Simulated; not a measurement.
Reaction (ligand exchange at a B–N bond): `BN1[SiH2]C1F` + `C=CS` → `BSC=C` + `FC1N[SiH2]1`

Program: an electronic-structure code. Geometries: PBE0-D4/def2-TZVP. ΔE: electronic, gas phase. CCSD(T)/CBS is the MP2 limit (def2-TZVPP, def2-QZVPP) plus CCSD(T) − MP2 in def2-TZVPP, frozen cores. This one scheme is used for every species. DFT in def2-TZVPP. Each species was taken in one conformer, which may not be the lowest.

`BN1[SiH2]C1F`:

```xyz
10

B     1.671   -0.162   -0.418
N     0.300   -0.062   -0.170
Si   -1.380   -0.117   -0.554
C    -0.467    0.198    1.028
F    -0.346    1.474    1.509
H     2.039   -0.405   -1.530
H     2.441   -0.009    0.487
H    -1.973   -1.429   -0.893
H    -1.950    1.021   -1.304
H    -0.335   -0.509    1.845
```

`C=CS`:

Z-matrix (Å, degrees):
```
C
C 1 1.327
H 1 1.082 2 120.2
H 1 1.084 2 122.3 3 -180.0
S 2 1.751 1 123.6 3 179.8
H 2 1.084 1 120.9 3 -0.0
H 5 1.340 2 96.7 1 179.1
```

`BSC=C`:

Cartesian coordinates in Å:
```
B 0.993 0.164 1.852
S 0.351 1.033 0.469
C -0.325 -0.211 -0.569
C -0.902 0.070 -1.729
H 0.908 -1.024 1.919
H 1.507 0.830 2.695
H -0.237 -1.225 -0.194
H -0.986 1.086 -2.098
H -1.309 -0.722 -2.345
```

`FC1N[SiH2]1`:

Cartesian coordinates in Å:
```
F -2.001 -0.147 0.450
C -0.681 -0.514 0.290
N -0.104 -0.142 -0.955
Si 0.722 0.693 0.281
H -0.578 -1.547 0.623
H 0.022 -0.764 -1.736
H 2.077 0.263 0.705
H 0.544 2.159 0.341
```

```json
{"level": "PBE-D4", "ΔE (eV)": "0.18"}
{"level": "ωB97M-V", "ΔE (eV)": "0.27"}
{"level": "PBE", "ΔE (eV)": "0.18"}
{"level": "PBE0", "ΔE (eV)": "0.20"}
{"level": "MP2/def2-TZVPP", "ΔE (eV)": "0.25"}
{"level": "HF/def2-QZVPP", "ΔE (eV)": "0.39"}
{"level": "MP2/def2-QZVPP", "ΔE (eV)": "0.23"}
{"level": "HF/CBS(def2)", "ΔE (eV)": "0.39"}
```

(1) What does CCSD(T)/CBS give? (Estimate.)

Largest T1 diagnostic among the species: 0.014.

## Answers

(1) The program gave: +0.24 eV. The listed levels differ from it by -0.06, 0.03, -0.06, -0.04, 0.01, 0.15, -0.01, 0.15 eV.

In def2-TZVPP, CCSD(T) changes the Hartree–Fock value by −0.12 eV (the triples alone add −0.03 eV) and MP2 changes it by −0.14 eV.

CCSD(T)/CBS has its own doubt, a few kJ/mol and more with outer-core shells, so smaller differences from it don't rank the levels.

Wall times of runs on species here (7 to 10 atoms): PBE-D4/def2-TZVPP single point (4 runs), 0.7 to 2.5 s each on 2 to 4 threads; B97M-V/def2-TZVPP single point (3 runs), 1.8 to 9.5 s each on 2 to 4 threads; wB97M-V/def2-TZVPP single point (4 runs), 2.1 to 11 s each on 2 to 4 threads; PBE0-D4/def2-TZVP relaxation (4 runs), 4.5 to 71 s each on 2 to 4 threads; CCSD(T)/def2-TZVPP single point (4 runs), 6 to 92 s each on 2 to 4 threads; CCSD(T)/def2-QZVPP single point, 5.6 min on 4 threads. They ran on various AMD EPYC, Arm Neoverse and Intel Xeon processors. The hosts were shared, so the times are rough. The program was a development build.
